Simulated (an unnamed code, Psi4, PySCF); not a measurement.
C3H7O2 (SMILES COCC[O]), doublet, geometry from GFN2-xTB. Base run: B3LYP5/def2-SVP (PySCF).

Input for PySCF:
```python
from pyscf import gto, scf, dft

mol = gto.M(
    atom='''
C     1.990232    0.404673    0.012285
O     1.123079   -0.622638   -0.398457
C    -0.167688   -0.238057   -0.674889
C    -1.053511   -0.054876    0.661831
O    -2.241623    0.370929    0.357930
H     2.004153    1.227319   -0.710778
H     1.693747    0.801510    0.991523
H     2.981302   -0.037507    0.091200
H    -0.641156   -1.045567   -1.234945
H    -0.231553    0.705857   -1.227818
H    -1.015250   -1.018851    1.206866
H    -0.457099    0.710468    1.212802
''',
    basis='def2-svp',
    charge=0,
    spin=1,
    verbose=4,
)

mf = dft.UKS(mol)
mf.xc = 'b3lyp5'
mf.kernel()
```

The same geometry, method and basis name were run in the unnamed code and Psi4 and PySCF, at each program's defaults and at the settings that a row names. The base is PySCF at its defaults. Differences at the defaults can come from grids, fitting, cores and function types together.

| code and settings | ΔE vs base (µEh) | basis functions | E (Eh) | SCF cycles | dipole (D) |
|---|---|---|---|---|---|
| PySCF, defaults (exact integrals, its default grid, spherical functions) | 0.0 | 105 | -268.52604 | 18 | 2.68 |
| Psi4, defaults (density fitting with its default set, its default grid, spherical functions) | -48.9 | 105 | -268.52609 | 14 | 2.68 |
| unnamed code, defaults (factorised integrals, its default grid, spherical functions) | 4.6 | 105 | -268.52604 | - | - |
| PySCF, density fitting with def2-universal-jkfit | -49.7 | 105 | -268.52609 | 18 | 2.68 |
| PySCF, fine grid | -0.3 | 105 | -268.52604 | 18 | 2.68 |
| Psi4, exact integrals, spherical functions, fine grid | -0.2 | 105 | -268.52604 | 19 | 2.68 |
| unnamed code, high accuracy | -0.1 | 105 | -268.52604 | - | - |

Open shells are given as the SCF converged; they aren't shown to be the lowest states, and a large step between rows can be another state.
